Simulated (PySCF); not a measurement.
# Telling isomers of C7H8FOP apart by NMR

All values are calculated (PySCF 2.14): NMR shieldings at PBE0/pcSseg-1/GIAO, GFN2-xTB geometry. Non-relativistic, a single conformation, isolated molecule, rapidly exchanging positions averaged.

Chemical shifts δ = σref − σ; TMS for $^{1}$H, $^{13}$C, all at this level. Splittings of carbon signals by F and P are missing where no couplings were computed. Where no couplings were computed, multiplicities follow the n + 1 count of equivalent neighbours, and m marks all less simple cases (inequivalent or close neighbours, rings, F or P nearby). Shifts are as computed. Against solution values, carbons near 30 ppm lie about +3 ppm off and those near 130 ppm about +5 ppm. Of 1211 compounds with measured shifts, 218 miss one by over three times the rms of a fit or turn the order of signals round; such compounds aren't used in these exercises.

(1) Tabulate the signals of `C=CC1=C[P@@H](=O)C(F)=C1C`, `C=Cc1c(OC)c[pH]c1F`, `C[P@@H](=O)c1ccc(F)cc1` and their relative energies.

(2) What is the quickest way to tell C=Cc1c(OC)c[pH]c1F from C[P@@H](=O)c1ccc(F)cc1?

(3) What is the quickest way to tell C=CC1=C[P@@H](=O)C(F)=C1C from C[P@@H](=O)c1ccc(F)cc1?

(4) What is the quickest way to tell C=CC1=C[P@@H](=O)C(F)=C1C from C=Cc1c(OC)c[pH]c1F?

## Answers

(1) 
```tsv
SMILES	carbon types	δC	δH	E rel. (kcal/mol)
C=CC1=C[P@@H](=O)C(F)=C1C	3×C 2×CH 1×CH2 1×CH3	174.4, 160.0, 141.1, 133.2, 131.5, 119.2, 13.6	7.71 (m, 1H), 6.71 (m, 1H), 5.91 (m, 1H), 5.73 (m, 1H), 5.53 (m, 1H), 2.06 (s, 3H)	50.7
C=Cc1c(OC)c[pH]c1F	3×C 2×CH 1×CH2 1×CH3	186.6, 168.5, 132.2, 129.8, 127.4, 80.1, 56.9	6.83 (m, 1H), 6.40 (m, 1H), 5.90 (m, 1H), 5.21 (m, 1H), 4.25 (m, 1H), 3.97 (s, 3H)	58.8
C[P@@H](=O)c1ccc(F)cc1	2×C 4×CH 1×CH3	175.4, 137.5, 135.2, 121.6, 21.7	7.96 (m, 1H), 7.93 (m, 2H), 7.47 (m, 2H), 1.48 (m, 3H)	0.0
```

Energies are electronic energies at PBE0/pcSseg-1 on these geometries, without zero-point or thermal terms, each for the one conformer computed, which needn't be the lowest.

(2) Count the carbon signals: 7 against 5. The first has a terminal =CH2 carbon at 127.4 ppm, the second a methyl carbon bonded to P (CH3) at 21.7 ppm. Their most deshielded carbons lie at 186.6 and 175.4 ppm. In the proton spectra the most deshielded non-exchanging signals are 6.83 (m, 1H) and 7.96 (m, 1H).

(3) Count the carbon signals: 7 against 5. The first has a terminal =CH2 carbon at 131.5 ppm, the second a methyl carbon bonded to P (CH3) at 21.7 ppm. Their most deshielded carbons lie at 174.4 and 175.4 ppm.

(4) Both give the same number of carbon signals, with the same numbers of each carbon type, so the positions decide. The first has an allylic methyl carbon (CH3) at 13.6 ppm, the second a methyl carbon bonded to O (CH3) at 56.9 ppm. Their most deshielded carbons lie at 174.4 and 186.6 ppm. In the proton spectra the most deshielded non-exchanging signals are 7.71 (m, 1H) and 6.83 (m, 1H).

Cost: 3 timed runs behind this (PBE0/pcSseg-1 NMR shielding; inputs of 18 atoms) took 42 s to 1.9 min of wall time each, on one thread of Arm Neoverse V2 (where recorded). Some hosts were shared, so the times are rough.
